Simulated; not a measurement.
Born–Oppenheimer molecular dynamics of CO + ClH3Si (7 atoms, charge 0, multiplicity 1). It starts from a relaxed structure.

Method: RKS BHLYP-D4/STO-3G.

* ensemble: NVT, Langevin thermostat
* time step: 0.5 fs
* steps asked: 600
* set temperature: 500 K
* friction: 0.001 /fs
* seed: 730280

Frames 1 fs apart, positions in Å, forces in eV/Å.

Velocities at 170.0 fs (Å/ps):

```
C 2.71 -1.70 3.70
O 1.29 0.81 -1.62
Si 2.07 1.45 -1.58
Cl -1.81 6.43 -1.78
H -0.68 -3.67 11.81
H 0.26 38.12 -1.97
H -0.15 -0.97 27.20
```

```xyz
7
Properties=species:S:1:pos:R:3:forces:R:3 time_fs=170.0 energy_less_start_eV=0.177 T=268
C -0.045 -1.157 -2.718 0.04 0.83 0.04
O 0.017 0.011 -2.620 -0.04 -0.84 -0.02
Si 0.220 0.651 0.840 -0.05 -0.11 -0.78
Cl 0.193 0.600 2.885 -0.04 0.07 1.31
H -1.105 0.836 0.383 -0.55 0.13 -0.13
H 0.618 -0.678 0.458 0.42 0.41 -0.28
H 0.995 1.804 0.457 0.22 -0.49 -0.14
7
Properties=species:S:1:pos:R:3:forces:R:3 time_fs=171.0 energy_less_start_eV=0.183 T=254
C -0.043 -1.159 -2.715 0.05 1.01 0.05
O 0.019 0.012 -2.622 -0.05 -1.02 -0.03
Si 0.222 0.653 0.838 -0.47 0.57 -0.34
Cl 0.191 0.607 2.883 -0.04 0.01 1.33
H -1.107 0.833 0.394 -0.54 0.15 -0.19
H 0.619 -0.639 0.455 0.70 -0.49 -0.53
H 0.997 1.800 0.483 0.35 -0.24 -0.30
7
Properties=species:S:1:pos:R:3:forces:R:3 time_fs=172.0 energy_less_start_eV=0.211 T=230
C -0.040 -1.159 -2.711 0.05 1.03 0.05
O 0.021 0.012 -2.623 -0.05 -1.04 -0.02
Si 0.224 0.654 0.836 -0.96 1.17 0.05
Cl 0.189 0.613 2.882 -0.03 -0.04 1.33
H -1.113 0.831 0.404 -0.42 0.16 -0.21
H 0.625 -0.605 0.446 0.94 -1.30 -0.75
H 1.000 1.795 0.506 0.47 0.02 -0.45
7
Properties=species:S:1:pos:R:3:forces:R:3 time_fs=173.0 energy_less_start_eV=0.223 T=223
C -0.038 -1.158 -2.707 0.04 0.86 0.03
O 0.022 0.012 -2.625 -0.04 -0.86 0.00
Si 0.225 0.656 0.834 -1.36 1.41 0.25
Cl 0.187 0.619 2.881 -0.03 -0.10 1.30
H -1.124 0.831 0.413 -0.17 0.14 -0.20
H 0.638 -0.583 0.429 1.03 -1.66 -0.83
H 1.008 1.789 0.526 0.53 0.22 -0.55
7
Properties=species:S:1:pos:R:3:forces:R:3 time_fs=174.0 energy_less_start_eV=0.195 T=256
C -0.036 -1.157 -2.703 0.02 0.49 0.00
O 0.025 0.011 -2.627 -0.02 -0.50 0.02
Si 0.226 0.658 0.831 -1.48 1.16 0.16
Cl 0.185 0.625 2.881 -0.02 -0.17 1.26
H -1.137 0.832 0.420 0.13 0.11 -0.16
H 0.660 -0.575 0.402 0.89 -1.39 -0.70
H 1.021 1.786 0.540 0.48 0.29 -0.59
7
Properties=species:S:1:pos:R:3:forces:R:3 time_fs=175.0 energy_less_start_eV=0.151 T=309
C -0.033 -1.155 -2.699 0.00 0.04 -0.03
O 0.027 0.010 -2.629 0.00 -0.04 0.05
Si 0.227 0.660 0.829 -1.23 0.52 -0.18
Cl 0.184 0.632 2.881 0.00 -0.22 1.20
H -1.149 0.834 0.426 0.39 0.08 -0.13
H 0.690 -0.583 0.366 0.52 -0.60 -0.34
H 1.039 1.784 0.549 0.33 0.22 -0.57
7
Properties=species:S:1:pos:R:3:forces:R:3 time_fs=176.0 energy_less_start_eV=0.137 T=326
C -0.031 -1.153 -2.695 -0.02 -0.41 -0.05
O 0.029 0.009 -2.632 0.02 0.40 0.07
Si 0.227 0.662 0.828 -0.74 -0.14 -0.60
Cl 0.182 0.638 2.881 0.01 -0.27 1.14
H -1.158 0.839 0.432 0.57 0.06 -0.13
H 0.725 -0.596 0.329 0.06 0.30 0.09
H 1.061 1.785 0.553 0.10 0.06 -0.52
7
Properties=species:S:1:pos:R:3:forces:R:3 time_fs=177.0 energy_less_start_eV=0.166 T=288
C -0.029 -1.152 -2.690 -0.04 -0.70 -0.06
O 0.031 0.008 -2.634 0.04 0.70 0.08
Si 0.227 0.665 0.825 -0.15 -0.61 -0.96
Cl 0.180 0.643 2.882 0.02 -0.30 1.05
H -1.163 0.843 0.437 0.64 0.04 -0.14
H 0.759 -0.607 0.291 -0.35 1.01 0.49
H 1.083 1.786 0.552 -0.16 -0.13 -0.44
7
Properties=species:S:1:pos:R:3:forces:R:3 time_fs=178.0 energy_less_start_eV=0.206 T=240
C -0.026 -1.151 -2.685 -0.05 -0.88 -0.07
O 0.033 0.007 -2.636 0.05 0.88 0.08
Si 0.227 0.667 0.823 0.46 -0.82 -1.17
Cl 0.179 0.649 2.883 0.03 -0.33 0.93
H -1.160 0.846 0.439 0.56 0.04 -0.19
H 0.790 -0.609 0.260 -0.66 1.41 0.77
H 1.102 1.786 0.548 -0.39 -0.29 -0.35
7
Properties=species:S:1:pos:R:3:forces:R:3 time_fs=179.0 energy_less_start_eV=0.227 T=229
C -0.024 -1.152 -2.680 -0.05 -0.88 -0.06
O 0.035 0.007 -2.639 0.04 0.88 0.07
Si 0.227 0.668 0.820 0.98 -0.84 -1.20
Cl 0.177 0.655 2.885 0.04 -0.35 0.80
H -1.152 0.850 0.437 0.36 0.05 -0.25
H 0.815 -0.597 0.234 -0.83 1.49 0.92
H 1.118 1.781 0.540 -0.55 -0.35 -0.28
7
Properties=species:S:1:pos:R:3:forces:R:3 time_fs=180.0 energy_less_start_eV=0.215 T=246
C -0.021 -1.153 -2.675 -0.04 -0.69 -0.05
O 0.037 0.008 -2.642 0.03 0.69 0.06
Si 0.227 0.669 0.817 1.34 -0.64 -1.05
Cl 0.175 0.661 2.886 0.05 -0.36 0.66
H -1.139 0.853 0.434 0.07 0.08 -0.32
H 0.831 -0.570 0.217 -0.84 1.23 0.93
H 1.129 1.773 0.529 -0.61 -0.30 -0.22
7
Properties=species:S:1:pos:R:3:forces:R:3 time_fs=181.0 energy_less_start_eV=0.185 T=284
C -0.019 -1.155 -2.671 -0.02 -0.32 -0.04
O 0.039 0.009 -2.645 0.01 0.32 0.04
Si 0.228 0.671 0.814 1.48 -0.22 -0.71
Cl 0.173 0.666 2.888 0.06 -0.37 0.50
H -1.125 0.858 0.428 -0.24 0.10 -0.40
H 0.839 -0.531 0.207 -0.69 0.67 0.77
H 1.136 1.762 0.517 -0.60 -0.17 -0.17
```

Of the whole run (300 fs, mean temperature of the second half 288 K): The mean temperature of the second half is 42 % below the set value. A run of 0.3 ps of so small a system gives no equilibrium averages. Limits of this set-up: minimal basis.

The run took 12 min on 1 thread of Arm Neoverse V1, with other jobs on the host, peak memory 0.09 GiB.
